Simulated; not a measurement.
Stretching the B1–H2 bond in CH7BO (SMILES BC.O) (multiplicity 1 held, fragments rigid). Energies count from the point at 1.203 Å.
Geometry at that point (charge 0, multiplicity 1):
```xyz
10

B      0.67230    -0.24458    -0.23168
H      1.31794    -0.97935     0.46837
H      1.32603     0.52453    -0.89495
C     -0.64249    -0.83071    -0.90082
H     -1.27088    -0.07314    -1.38420
H     -1.26912    -1.39564    -0.20495
H     -0.34905    -1.52576    -1.69518
O      0.04801     0.85381     1.02715
H     -0.45284     1.56014     0.59704
H      0.80724     1.26594     1.45997
```

Signs of static correlation in cc-pVDZ, with CASSCF(2,2), from runs.

```
R (Å)  T1 of restricted CCSD  ⟨S²⟩ of UHF  largest double amplitude of restricted CCSD  weight of the CASSCF reference in MRCISD  CASSCF natural occupations
-----  ---------------------  -----------  -------------------------------------------  ----------------------------------------  --------------------------
0.962                  0.009        0.000                                        0.027                                     0.885                   1.99 0.01
1.083                  0.009        0.000                                        0.027                                     0.885                   1.99 0.01
1.203                  0.009        0.000                                        0.027                                     0.885                   1.98 0.02
1.323                  0.009        0.000                                        0.027                                     0.885                   1.98 0.02
1.443                  0.009        0.000                                        0.028                                     0.885                   1.97 0.03
1.624                  0.010        0.000                                        0.049                                     0.885                   1.95 0.05
1.804                  0.012        0.000                                        0.095                                     0.885                   1.93 0.07
2.105                  0.017        0.268                                        0.175                                     0.886                   1.88 0.12
2.406             (withheld)        0.645                                   (withheld)                                     0.886                   1.80 0.20
2.767                  0.041        0.855                                        0.358                                     0.886                   1.66 0.34
3.248                  0.067        0.959                                        0.548                                     0.886                   1.44 0.56
3.849                  0.100        0.994                                        0.820                                     0.887                   1.22 0.78
```

Some entries are withheld; supply them.


- 2.406, T1 of restricted CCSD: 0.025
- 2.406, largest double amplitude of restricted CCSD: 0.202

Doubts at one or more of the structures used: a restricted determinant that unrestricted orbitals would lower (R-CCSD(T)/cc-pVDZ); other coupled-cluster roots lie near (R-CCSD(T)/cc-pVDZ); T1 above 0.05 (R-CCSD(T)/cc-pVDZ, U-CCSD(T)/cc-pVDZ); a spin-contaminated determinant (U-CCSD(T)/cc-pVDZ); the program's own flag: other amplitudes (U-CCSD(T)/cc-pVDZ).
